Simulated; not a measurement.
All-electron atom: Bh4+ in [Xe] 4f14 5d10 5f14 6s1 6p6 6d3 6f1 (not the ground configuration).

Calculated with a radial shooting solver on a logarithmic mesh with Libxc functionals: Dirac Kohn-Sham, PBEsol, spin-unpolarised, spherical densities, point nucleus; open shells fill j = l - 1/2 first.

Energy parts (eV):
total: -1139283.39
kinetic: 1574136.02
electron-nucleus: -3103184.85
Hartree: 406929.62
exchange-correlation: -17164.18

Orbitals (lengths in bohr, moments of r in powers of bohr; <r^-3> diverges for s and p1/2; r(max) is where P^2 peaks):
orbital  occ.  eigenvalue (eV)    r(max)      <r>  <r^-3>
1s1/2       2        -170166.6  0.005886  0.01063       -
2s1/2       2        -33860.69   0.03762  0.04374       -
2p1/2       2        -32762.73   0.02535  0.03451       -
2p3/2       4        -24346.42   0.03652  0.04706   62060
3s1/2       2        -8980.676    0.1077   0.1153       -
3p1/2       2        -8491.108   0.09870   0.1074       -
3p3/2       4        -6476.565    0.1205   0.1298   16490
3d3/2       4        -5768.033   0.09142   0.1109    2978
3d5/2       6        -5405.942   0.09686   0.1171    2062
4s1/2       2        -2528.022    0.2387   0.2480       -
4p1/2       2        -2300.141    0.2337   0.2445       -
4p3/2       4        -1736.853    0.2741   0.2861    4721
4d3/2       4        -1397.324    0.2601   0.2781   826.8
4d5/2       6        -1302.521    0.2708   0.2895   553.1
4f5/2       6        -855.5179    0.2230   0.2696   147.9
4f7/2       8        -828.1890    0.2275   0.2750   135.2
5s1/2       2        -658.6743    0.4790   0.4958       -
5p1/2       2        -561.3459    0.4863   0.5075       -
5p3/2       4        -406.1356    0.5641   0.5918    1292
5d3/2       4        -268.7392    0.5883   0.6339   200.1
5d5/2       6        -246.3366    0.6112   0.6606   130.9
5f5/2       6         -88.5052    0.6794   0.8104   23.51
5f7/2       8         -84.3331    0.6933   0.8304   21.01
6s1/2       1        -147.3328    0.9716    1.042       -
6p1/2       2        -114.9453     1.033    1.126       -
6p3/2       4         -85.3250     1.228    1.348   234.3
6d3/2       3         -48.6816     1.486    1.703   24.49
6d5/2       0         -45.9895     1.557    1.783   15.68
6f5/2       1         -19.6939     2.773    3.198   1.048
6f7/2       0         -19.5098     2.821    3.243  0.9727

The highest occupied level is 6f5/2 at -19.694 eV. The configuration is held as typed, so some empty levels lie below it. The density falls to 0.001 e/bohr^3 at r = 4.14 bohr. Summed over all electrons, <r^2> = 55.22 bohr^2, which gives a Langevin (diamagnetic) susceptibility term of -43.7 x 10^-6 cm^3/mol.

The run behind this needed 0.3 s (wall time) on one thread (processor not recorded).
